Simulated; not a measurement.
Input:

Input:
```yaml
crystal:
  periodic: [false, false, false]
  atoms:
    - {symbol: N, position_ang: [-2.19177987, -0.74232467, -0.67288477]}
    - {symbol: C, position_ang: [-0.87384911, -0.29933315, -0.25580611]}
    - {symbol: C, position_ang: [-0.61321089, 1.01141080, 0.10134544]}
    - {symbol: S, position_ang: [1.08733458, 1.04688191, 0.44753425]}
    - {symbol: C, position_ang: [1.39854886, -0.63719192, 0.14256068]}
    - {symbol: C, position_ang: [0.22094243, -1.22107817, -0.24383759]}
    - {symbol: H, position_ang: [-2.78106730, 0.08453494, -0.63798773]}
    - {symbol: H, position_ang: [-2.57184274, -1.39091683, 0.01293699]}
    - {symbol: H, position_ang: [2.36996035, -1.10365921, 0.23519661]}
    - {symbol: H, position_ang: [0.13346778, -2.26664191, -0.52607518]}
basis:
  gaussian:
    orbitals: def2-TZVP
hamiltonian:
  xc: {name: PBE0}
total_charge: -1
```

**Question.** Which total energy does the run end on?

**Answer.** -607.44328 Eh (PBE0/def2-TZVP). The basis has 216 functions.
